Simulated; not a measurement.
Ionisation of the nobelium ion No70+, [Ar] 3d10 4s2 4p2, to [Ar] 3d10 4s2 4p1 as the strength of local exchange is varied. Method: scalar-relativistic Kohn-Sham, Slater X-alpha exchange (alpha = 2/3 is LDA exchange), no correlation, spin-polarised, spherical densities, finite nucleus; open shells are filled with parallel spins first (spin-orbit coupling, left out, can overturn this in heavy ions); Fermi nuclear charge, rms radius 5.9 fm (estimated from 0.836 A^(1/3) + 0.57 fm); computed with a radial shooting solver on a logarithmic mesh with Libxc functionals.

\begin{tabular}{lrrrrr}
alpha & E(No70+) (hartree) & exchange (hartree) & IE (eV) & -e of the level emptied (eV) & <r> of it (bohr) \\ \hline
0.591 & -31933.7197 & -318.8846 & 5336.1 & 5296.8 (4p) & 0.2601 \\
0.647 & -31964.3810 & -349.3515 & 5346.2 & 5307.2 (4p) & 0.2598 \\
0.667 & -31975.3368 & -360.2431 & 5349.9 & 5310.9 (4p) & 0.2597 \\
0.773 & -32033.4506 & -418.0614 & 5369.1 & 5330.7 (4p) & 0.2592 \\
0.781 & -32037.8398 & -422.4314 & 5370.6 & 5332.2 (4p) & 0.2592 \\
0.817 & -32057.5968 & -442.1073 & 5377.1 & 5338.9 (4p) & 0.2590 \\
0.904 & -32105.3813 & -489.7317 & 5392.9 & 5355.1 (4p) & 0.2585 \\
0.929 & -32119.1225 & -503.4364 & 5397.5 & 5359.8 (4p) & 0.2584 \\
\end{tabular}

NIST Atomic Spectra Database: 5750 +/- 60 eV (theoretical). The central value is not met in this range of alpha. Open shells are spherical and high-spin; term and fine-structure splittings are not resolved. Spin-orbit splitting is averaged out at the scalar-relativistic level.

Run times: 16 timed runs behind this needed 0.2 to 0.22 s of wall time each (median 0.21 s), on one thread (processor not recorded).
